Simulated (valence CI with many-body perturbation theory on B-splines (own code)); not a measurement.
## Ac LXXV in brief

Computed by relativistic CI+MBPT: five valence electrons over a frozen Dirac-Fock core [Ne], a basis of 9 s, 9 p, 8 d, 6 f, 3 g, 1 h functions for each j, with the one-electron correlation potential Σ1, the two-electron term Σ2, the three-electron term Σ3, Breit, model QED; selected CI, second order for the rest (own B-spline code, finite nucleus).

No measured spectrum was set against this ion. As an estimate, large intervals hold to a few tenths of a per cent, small ones and those within an open d or f shell to about a per cent. Among the levels kept, up to 620 cm⁻¹ of a level comes from second order outside the variational space, and about a tenth of that is noise between levels of different J, which matters for small intervals.

Levels are named by their leading jj configuration (3d3/2^4 stands for four electrons in 3d with j = 3/2), which in mixed levels can hold well under half, so a name can repeat and another be missing.

Rates and lifetimes use the calculated energies. Strong lines usually hold to 10 to 20 %, long lifetimes can be off by a factor of two.

**Question.** What is the ground level?

**Answer.** (3s^2 3p1/2^2 3p3/2) J=3/2, composition 49 % 3s2 3p3 2P° + 27 % 3s2 3p3 2D° + 23 % 3s2 3p3 4S°, g = 1.324.

**Question.** Among levels below 1732.8 eV, which E1 lines absorb most strongly from the ground level?

**Answer.** to (3s^2 3p1/2 3p3/2 3d3/2) J=3/2 at 1.016 nm, f = 0.496; to (3s^2 3p1/2 3p3/2 3d3/2) J=5/2 at 1.033 nm, f = 0.359; to (3s^2 3p1/2 3p3/2 3d3/2) J=1/2 at 1.019 nm, f = 0.168.

**Question.** How well does LS coupling describe the low levels?

**Answer.** Among the lowest 20 levels the leading LS term, summed over configurations, holds 54 % on average. For single configurations the figures are 51 % in LS and 92 % in jj coupling. Terms mix most in the J = 3/2 level at 1152.7 eV, where the leading one holds 27 %.

**Question.** Name the longest-lived excited levels whose lifetime is computed, and their main decay.

**Answer.** (3s^2 3p1/2 3p3/2 3d5/2) J=9/2 at 1353.0 eV lives 5.64 ns, mostly by E2 to (3s^2 3p1/2^2 3d5/2) J=5/2.

**Question.** What is the ionisation energy?

**Answer.** 9445.1 eV; NIST lists 9440 ± 90 eV (theoretical).

Cost: the run behind this took 2.8 min of wall time on one thread of Intel Xeon Platinum 8488C (Sapphire Rapids). The host was shared, so the time is rough.
